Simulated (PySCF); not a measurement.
# Fr2F2 at several levels of theory

Computed with PySCF 2.14.0 (density fitting, no spin-orbit coupling) at the geometry relaxed with r2SCAN:

```xyz
4
Fr2F2 (singlet)
Fr    0.0000    0.0000    2.0909
Fr    0.0000    0.0000   -2.0909
F     1.5960    0.0000    0.0000
F    -1.5960    0.0000    0.0000
```

| level | basis | state | HOMO (eV) | gap (eV) | charge on Fr1 (e) | dipole about the centre of mass (D) | largest force component (eV/Å) |
| --- | --- | --- | --- | --- | --- | --- | --- |
| r2SCAN | Fr CRENBL with ECP78, F def2-SVP | singlet | -5.18 | 4.79 | 0.58 | 0.00 | 0.02 |
| M06-L | the same | singlet | -5.01 | 4.53 | 0.61 | 0.00 | 0.08 |
| BLYP | the same | singlet | -4.85 | 3.86 | 0.51 | 0.00 | 0.23 |
| HF | the same | singlet | -11.00 | 11.77 | 0.74 | 0.00 | 0.34 |
| r2SCAN | Fr CRENBL with ECP78, F def2-TZVP | singlet | -5.47 | 5.16 | 0.75 | 0.00 | 0.30 |
| r2SCAN | Fr cc-pVDZ-X2C, F x2c-SVPall | singlet | -5.07 | 4.48 | 0.60 | 0.00 | 0.14 |

Charges are Mulliken's, which hang on the basis. The relaxation used the grid (50, 194), these runs (75, 302) or, all-electron (x2c bases, spin-free X2C Hamiltonian), (99, 590).

Problem. What does TPSS with Fr CRENBL with ECP78, F def2-SVP give here?

Solution. state singlet, HOMO (eV) -4.97, gap (eV) 4.14, charge on Fr1 (e) 0.54, dipole about the centre of mass (D) 0.00, largest force component (eV/Å) 0.07. Time: 5.9 s on 2 threads of Arm Neoverse V1, with other jobs on the host, from an already converged density.

In the first row's basis the gap widens with exact exchange: 3.9 to 4.8 eV for BLYP, TPSS, M06-L, r2SCAN (none); 11.8 eV for Hartree–Fock (rising or full at long range).

No frequency check is given that shows the relaxed geometry to be a minimum.
